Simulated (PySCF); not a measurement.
Several orderings of computed values.

Species are written as SMILES; each is one conformer at its optimised geometry, gas phase, non-relativistic unless stated; the electronic structure was computed with PySCF and density fitting.

The conformers computed, where there is a choice (atom-mapped SMILES and torsion angles):
- `[F:1][CH2:2][CH2:3][CH:4]([SiH3:5])[SiH3:6]`: F1–C2–C3–C4 75°, C2–C3–C4–Si5 -57°
- `[CH3:1][C:2]([CH3:3])([F:4])[SiH2:5][SiH3:6]`: C1–C2–Si5–Si6 -64°
- `[CH3:1][CH2:2][Si@H:3]([F:4])[SiH2:5][CH3:6]`: C1–C2–Si3–F4 -179°, C2–Si3–Si5–C6 173°
- `[CH2:1]=[N:2][C:3]([CH3:4])([CH3:5])[CH2:6][F:7]`: C1–N2–C3–C4 -139°, N2–C3–C6–F7 -68°
- `[CH3:1][Si@@:2]([F:3])([Cl:4])[CH2:5][C:6]([F:7])([F:8])[F:9]`: C1–Si2–C5–C6 -40°, Si2–C5–C6–F7 65°

Problem. Rank by lowest triplet excitation (Tamm–Dancoff), highest first (TDA CAM-B3LYP/def2-SVPD at GFN2-xTB geometries).
A. `CC(F)(C)[SiH2][SiH3]`
B. `CC[Si@H](F)[SiH2]C`
C. `Fc1cccc2snnc12`
D. `FCCC([SiH3])[SiH3]`

Solution. D (7.24 eV), A (6.16 eV), B (5.75 eV), C (3.10 eV).

Problem. Rank by electronic spatial extent ⟨r²⟩ about the centre of nuclear charge, highest first (CAM-B3LYP/def2-SVPD at GFN2-xTB geometries).
A. `FCCC([SiH3])[SiH3]`
B. `CC[Si@H](F)[SiH2]C`
C. `CC(C)(F)[SiH2][SiH3]`
D. `FC1=C2N=NSC2=CC=C1`
E. `[SiH3]C#P`

Solution. D (1404 bohr²), B (1248 bohr²), A (1157 bohr²), C (1125 bohr²), E (444 bohr²).

Problem. Give the two extremes of that set in Å².

Solution. `[SiH3]C#P`: 124 Å²; `Fc1cccc2snnc12`: 393 Å².

Problem. Rank by HOMO energy, highest first (CAM-B3LYP/def2-SVPD at GFN2-xTB geometries).
A. `[SiH3]C#P`
B. `[SiH3]C(CCF)[SiH3]`
C. `n1c2c(cccc2sn1)F`
D. `CC(C)(F)[SiH2][SiH3]`

Solution. C (-8.57 eV), A (-9.14 eV), D (-9.34 eV), B (-9.56 eV).

Problem. Rank by static isotropic polarisability, highest first (CAM-B3LYP/def2-SVPD at GFN2-xTB geometries).
A. `CC[Si@H](F)[SiH2]C`
B. `CC(C)(F)[SiH2][SiH3]`
C. `Fc1cccc2snnc12`
D. `[SiH3]C#P`

Solution. C (98.0 au), B (94.8 au), A (91.3 au), D (63.4 au).

Problem. Give the two extremes of that set as polarisability volumes in Å³.

Solution. `[SiH3]C#P`: 9.40 Å³; `Fc1cccc2snnc12`: 14.52 Å³.

Problem. Rank by smallest rotational constant, highest first (GFN2-xTB).
A. `C[Si@@](F)(Cl)CC(F)(F)F`
B. `c12c(snn2)cccc1F`
C. `[SiH3]C#P`
D. `CC(C)(F)[SiH2][SiH3]`
E. `C=NC(C)(C)CF`
F. `c1ccpcc1`
G. `[Si@H](CC)([SiH2]C)F`

Solution. C (2.682 GHz), F (2.100 GHz), E (1.943 GHz), D (1.206 GHz), G (0.989 GHz), B (0.740 GHz), A (0.668 GHz).

Problem. Rank by dipole moment, lowest first (CAM-B3LYP/def2-SVPD at GFN2-xTB geometries).
A. `[SiH3]C#P`
B. `Fc1cccc2snnc12`
C. `CC(C)(F)[SiH2][SiH3]`
D. `FCCC([SiH3])[SiH3]`

Solution. A (0.27 D), C (1.71 D), D (2.04 D), B (4.68 D).

Problem. By how much do the two ends of that ranking differ?

Solution. By 4.41 D, between `Fc1cccc2snnc12` and `[SiH3]C#P`.

Run times: 8 timed runs behind this (inputs of 6 to 17 atoms) needed 5.2 s to 4.1 min of wall time each (median 71 s), on one thread of various AMD EPYC, Arm Neoverse and Intel Xeon processors (where recorded). Some hosts were shared, so the times are rough.
